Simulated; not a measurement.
Task: The mean radii <r> (bohr) of the occupied orbitals of an atom or ion are listed with their occupations. All-electron calculation, Dirac Kohn-Sham, OLYP, spin-unpolarised, spherical densities, point nucleus. Program: a radial shooting solver on a logarithmic mesh with Libxc functionals.

| orbital | occ. | <r> |
|---|---|---|
| 1s1/2 | 2 | 0.01342 |
| 2s1/2 | 2 | 0.05554 |
| 2p1/2 | 2 | 0.04493 |
| 2p3/2 | 4 | 0.05530 |
| 3s1/2 | 2 | 0.1439 |
| 3p1/2 | 2 | 0.1351 |
| 3p3/2 | 4 | 0.1531 |
| 3d3/2 | 4 | 0.1319 |
| 3d5/2 | 6 | 0.1372 |
| 4s1/2 | 2 | 0.2975 |
| 4p1/2 | 2 | 0.2935 |
| 4p3/2 | 4 | 0.3224 |
| 4d3/2 | 4 | 0.3112 |
| 4d5/2 | 5 | 0.3191 |
| 4f5/2 | 2 | 0.2912 |
| 5s1/2 | 1 | 0.5287 |

Name the element and its charge. Open shells, if any, fill j = l - 1/2 first.

Result: Z = 93, neptunium, charge +45: Np45+ in [Kr] 4d9 4f2 5s1. The 1s radius gives Z: for a bare nucleus <r> = (2 gamma + 1)/(2Z) with gamma = sqrt(1 - (Z/c)^2), 0.01327 bohr for Z = 93, and screening makes it slightly larger (0.01342 here). The occupations add up to 48, and the charge is Z minus that.

Timing: the run behind this needed 0.17 s of wall time on one thread of Arm Neoverse N1. The host was shared with other jobs.
